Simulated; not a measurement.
Dispersion coefficients C6 (hartree bohr^6) between ground-configuration atoms and ions, from the Casimir-Polder integral (3/pi) of alpha_A(iw) alpha_B(iw). Method: scalar-relativistic Kohn-Sham, LDA (Slater exchange, Perdew-Wang correlation), spin-polarised, spherical densities, finite nucleus; open shells are filled with parallel spins first (spin-orbit coupling, left out, can overturn this in heavy ions); Fermi nuclear charge, rms radius of each element as measured or else 0.836 A^(1/3) + 0.57 fm; computed with a radial shooting solver on a logarithmic mesh with Libxc functionals. Response by self-consistent Sternheimer equations with the Hartree and adiabatic LDA kernel, the relativistic mass of each level held fixed and spin-orbit coupling left out. For heavy and open-shell atoms this level of theory can miss by tens of per cent.

\begin{tabular}{lrrrrrrrr}
C6 & Xe2+ & Tc3+ & Cu2+ & Be2+ & Cm3+ & Al & Hg & Kr2+ \\ \hline
Xe2+ & 91.22 &  &  &  &  &  &  &  \\
Tc3+ & 47.39 & 25.51 &  &  &  &  &  &  \\
Cu2+ & 27.80 & 15.09 & 8.991 &  &  &  &  &  \\
Be2+ & 0.7735 & 0.4617 & 0.2889 & 0.01253 &  &  &  &  \\
Cm3+ & 72.65 & 39.43 & 23.42 & 0.7404 & 61.11 &  &  &  \\
Al & 187.5 & 88.06 & 51.12 & 1.079 & 133.0 & 578.9 &  &  \\
Hg & 168.0 & 84.32 & 49.31 & 1.267 & 128.6 & 405.0 & 328.1 &  \\
Kr2+ & 57.75 & 30.31 & 17.79 & 0.5048 & 46.54 & 113.9 & 104.8 & 36.71 \\
\end{tabular}

Static polarisabilities (bohr^3): Xe2+ ([Kr] 4d10 5s2 5p4) 12.70, Tc3+ ([Kr] 4d4) 5.575, Cu2+ ([Ar] 3d9) 3.250, Be2+ ([He]) 0.05664, Cm3+ ([Rn] 5f7) 8.450, Al ([Ne] 3s2 3p1) 65.84, Hg ([Hg]) 33.77, Kr2+ ([Ar] 3d10 4s2 4p4) 7.424. The combination rule 2 Ca Cb / ((alpha_b/alpha_a) Ca + (alpha_a/alpha_b) Cb) gives 0.4284 for Be2+-Tc3+, against 0.4617 from the integral.

Time and hardware: 8 timed runs behind this took 0.09 to 3.9 s of wall time each (median 0.83 s), on one thread (processor not recorded).
